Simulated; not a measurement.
Reaction (redistribution): `CC[Se][SiH2]C` + `[OH][GeH]([F])[F]` → `CC[Se][SiH3]` + `[CH3][Ge]([OH])([F])[F]`

Gas-phase electronic energies from the program, PBE0-D4/def2-TZVP geometries. CCSD(T)/CBS is the MP2 limit (def2-TZVPP, def2-QZVPP) plus CCSD(T) − MP2 in def2-TZVPP, frozen cores. Functionals use def2-TZVPP. For Ge, Se outer-core shells are correlated without core-valence functions, which leaves a few kJ/mol of doubt a bond. Scalar relativity is left out up to krypton. One conformer a species, not always the lowest.

`CC[Se][SiH2]C`:

Cartesian coordinates in Å:
```
C -0.803 2.340 -0.305
C 0.603 1.814 -0.486
Se 0.683 0.017 -1.289
Si 0.017 -1.166 0.534
C 0.277 -2.978 0.172
H -1.339 2.366 -1.256
H -0.777 3.356 0.102
H -1.378 1.718 0.383
H 1.177 2.435 -1.175
H 1.150 1.773 0.456
H -1.414 -0.905 0.859
H 0.822 -0.716 1.705
H -0.307 -3.286 -0.698
H -0.040 -3.582 1.026
H 1.329 -3.186 -0.028
```

`[OH][GeH]([F])[F]`:

Cartesian coordinates in Å:
```
O 1.072 -0.560 -0.694
Ge -0.129 0.084 0.391
F -1.632 -0.704 0.110
F -0.450 1.722 -0.022
H 0.834 -0.493 -1.623
H 0.306 -0.049 1.838
```

`CC[Se][SiH3]`:

Z-matrix (Å, degrees):
```
C
C 1 1.513
H 1 1.092 2 111.3
H 1 1.093 2 110.1 3 -119.7
H 1 1.092 2 111.3 3 120.6
Se 2 1.972 1 109.7 3 -60.3
H 2 1.090 1 111.4 3 -179.4
H 2 1.090 1 111.4 3 58.9
Si 6 2.265 2 96.7 1 179.4
H 9 1.484 6 106.6 2 -179.8
H 9 1.487 6 111.2 2 60.4
H 9 1.487 6 111.1 2 -60.1
```

`[CH3][Ge]([OH])([F])[F]`:

```xyz
9

C    -0.680    0.455    1.077
Ge    0.118   -0.367   -0.453
O     1.531    0.495   -1.012
F     0.565   -2.007   -0.155
F    -0.988   -0.507   -1.772
H    -0.980    1.472    0.826
H     0.043    0.480    1.892
H    -1.554   -0.119    1.381
H     1.944    0.098   -1.784
```

Problem. Is it downhill or uphill in electronic energy at CCSD(T)/CBS, and by how much? (Estimate.)

Solution. The calculation gave: Downhill: ΔE = -9.6 kJ/mol.

Problem. What do these levels give: PBE0-D4, ωB97M-V, B2PLYP, SCS-MP2/def2-TZVPP, CCSD(T)/def2-TZVPP, CCSD/CBS(def2)? (An estimate is asked.)

Solution. The program gave: PBE0-D4 -6.0, ωB97M-V -6.3, B2PLYP -9.2, SCS-MP2/def2-TZVPP -9.2, CCSD(T)/def2-TZVPP -9.9, CCSD/CBS(def2) -10.3 kJ/mol.

Largest T1 diagnostic among the species: 0.012.

The D4 term adds +3.2 kJ/mol with B3LYP and +1.9 kJ/mol with PBE0; it sums over pairs of atoms, weighted by their polarisabilities, and B3LYP, whose exchange is more repulsive, gets the larger term.

B3LYP here is the variant with VWN-RPA as its local correlation; programs differ in this.

Wall-clock times of runs on species here (6 to 15 atoms): PBE0-D4/def2-TZVPP single point (4 runs), 2.6 to 8.5 s each on 2 to 4 threads, plus one NVIDIA H100 GPU for one of the runs; wB97M-V/def2-TZVPP single point (4 runs), 7.5 to 14 s each on 2 to 4 threads, plus one NVIDIA H100 GPU for one of the runs; PBE0-D4/def2-TZVP relaxation (4 runs), 26 to 60 s each on 2 to 4 threads, plus one NVIDIA H100 GPU for one of the runs; PBE0-D4/def2-TZVP vibrational analysis (3 runs), 73 s to 3.2 min each on 2 to 4 threads. They ran on AMD EPYC 7R13 or Arm Neoverse V1 (where recorded). Some hosts and some GPUs were shared, and the program was a development build.
